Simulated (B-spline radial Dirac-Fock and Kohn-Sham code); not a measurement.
X-ray lines that fill the L3 vacancy in Th⁶⁺

System: Th⁶⁺, [Xe] 4f14 5d10 6s2 6p4.

Input of the calculation (task.json; shells as n, l, electrons):

```json
{"items": [{
  "Z": 90,
  "q": 6,
  "cfg": [[1, 0, 2], [2, 0, 2], [2, 1, 6], [3, 0, 2], [3, 1, 6], [3, 2, 10], [4, 0, 2], [4, 1, 6], [4, 2, 10], [4, 3, 14], [5, 0, 2], [5, 1, 6], [5, 2, 10], [6, 0, 2], [6, 1, 4]],
  "A": 232,
  "rrms": 5.7848,
  "do": ["binding", "quiet", "decay"],
  "holes": ["K", "L1", "L2", "L3", "M1", "M2", "M3", "M4", "M5", "N1", "N2", "N3", "N4", "N5", "N6", "N7"]
}]}
```

Launch: `python xray_run.py task.json out`

These are calculated numbers from an atomic code on a B-spline grid; the model is independent-particle rates on relativistic LDA orbitals of the hole state (multipoles up to L = 3, Coulomb Auger matrix elements, transition energies from Dirac-Fock).

```tsv
line	multipole	energy (eV)	rate (s⁻¹)	share (%)
Lℓ (L3-M1)	E1	11108.9	2.16e+14	4.41
L3-M2	E2	11462.7	2.74e+12	0.0559
L3-M3	E2	12246.8	2.48e+12	0.0507
Lα2 (L3-M4)	E1	12807.4	3.78e+14	7.72
Lα1 (L3-M5)	E1	12966.0	3.33e+15	67.8
Lβ6 (L3-N1)	E1	14964.6	5.53e+13	1.13
Lβ15 (L3-N4)	E1	15582.0	7.44e+13	1.52
Lβ2 (L3-N5)	E1	15619.6	6.80e+14	13.9
L3-N7	E2	15965.3	4.97e+12	0.101
Lβ7 (L3-O1)	E1	16003.6	1.39e+13	0.284
L3-O4	E1	16208.4	1.40e+13	0.285
Lβ5 (L3-O5)	E1	16215.3	1.28e+14	2.62
L3-P1	E1	16263.7	3.25e+12	0.0664
```

The listed lines hold 99.9 % of the radiative rate. The radiative width is 3.23 eV in the length form and 3.27 eV in the velocity form; the two differ because the transition energies are not eigenvalue differences of the potential that gave the orbitals.
